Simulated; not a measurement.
Reaction (redistribution): `[SH][InH2]` + `[AlH2][CH2]C[TeH]` → `[AlH2][CH2][InH2]` + `SC[TeH]`

Program: an electronic-structure code. Geometries: PBE0-D4/def2-TZVP. ΔE: electronic, gas phase. CBS: MP2 limit from def2 TZ/QZ plus the TZ coupled-cluster correction, frozen cores. Functionals use def2-TZVPP. HSE06 is defined as in plane-wave codes. def2 core potentials past Kr. For In, Te outer-core shells are correlated without core-valence functions, which leaves a few kJ/mol of doubt a bond. Each species was taken in one conformer, which may not be the lowest.

`[SH][InH2]`:

Cartesian coordinates in Å:
```
S 0.062 -0.016 -1.722
In 0.299 -0.165 0.651
H -1.124 0.611 -1.670
H -0.976 0.501 1.579
H 1.739 -0.931 1.163
```

`[AlH2][CH2]C[TeH]`:

Z-matrix (Å, degrees):
```
C
C 1 1.515
Al 1 1.966 2 114.8
H 1 1.099 2 111.0 3 -122.0
H 1 1.099 2 111.0 3 122.0
Te 2 2.168 1 110.5 3 180.0
H 2 1.089 1 112.2 3 61.1
H 2 1.089 1 112.2 3 -61.1
H 3 1.589 1 120.0 2 -0.0
H 3 1.588 1 119.5 2 180.0
H 6 1.660 2 95.0 1 -179.9
```

`[AlH2][CH2][InH2]`:

```xyz
9

Al    1.720   -0.203   -0.174
C     0.010   -0.348    0.707
In   -1.675    0.461   -0.369
H     2.212   -1.351   -1.159
H     2.614    1.096    0.027
H     0.028    0.198    1.656
H    -0.240   -1.401    0.878
H    -2.567   -0.568   -1.430
H    -2.103    2.117   -0.137
```

`SC[TeH]`:

```xyz
7

S    -1.815   -0.308    0.324
C    -0.239    0.401   -0.154
Te    1.375   -0.449    0.996
H    -1.546   -1.568   -0.055
H    -0.037    0.261   -1.213
H    -0.305    1.465    0.068
H     2.567    0.198    0.034
```

CCSD(T)/CBS gives +1.03 eV.

(1) Another level gave +1.04 eV. Which?
A. HF/def2-TZVPP
B. HSE06-D4/def2-TZVPP
C. BHLYP/def2-TZVPP
D. CCSD(T)/def2-TZVPP

Largest T1 diagnostic among the species: 0.014.

Results:

(1) D. CCSD(T)/def2-TZVPP 1.04, HSE06-D4 1.09, HF/def2-TZVPP 1.20, BHLYP 1.14 eV.

At CCSD(T), def2-SVP lies +0.14 eV from the extrapolated value and def2-TZVPP +0.01 eV. Leaving LDA and LC-ωPBE aside and taking each functional with its dispersion term where it has one, the values, not all of them listed here, spread over 0.07 eV, from PBE-D4 to BHLYP-D4.

CCSD(T)/CBS has its own doubt, a few kJ/mol and more with outer-core shells, so smaller differences from it don't rank the levels.

Wall-clock times of runs on species here (5 to 11 atoms): PBE-D4/def2-TZVPP single point (4 runs), 1.5 to 2.7 s each on 2 to 4 threads; LC-wPBE/def2-TZVPP single point (4 runs), 1.5 to 3 s each on 2 to 4 threads; CCSD(T)/def2-SVP single point (4 runs), 0.95 to 5.5 s each on 2 to 4 threads; BHLYP-D4/def2-TZVPP single point (4 runs), 1.9 to 4.8 s each on 2 to 4 threads; CCSD(T)/def2-TZVPP single point (4 runs), 2.6 s to 2.7 min each on 2 to 4 threads, plus one NVIDIA H100 GPU for one of the runs; PBE0-D4/def2-TZVP vibrational analysis (4 runs), 27 s to 2.3 min each on 2 to 4 threads. They ran on AMD EPYC 7R13 or Arm Neoverse V2 (where recorded). Some hosts and some GPUs were shared, so the times are rough. The program was a development build.
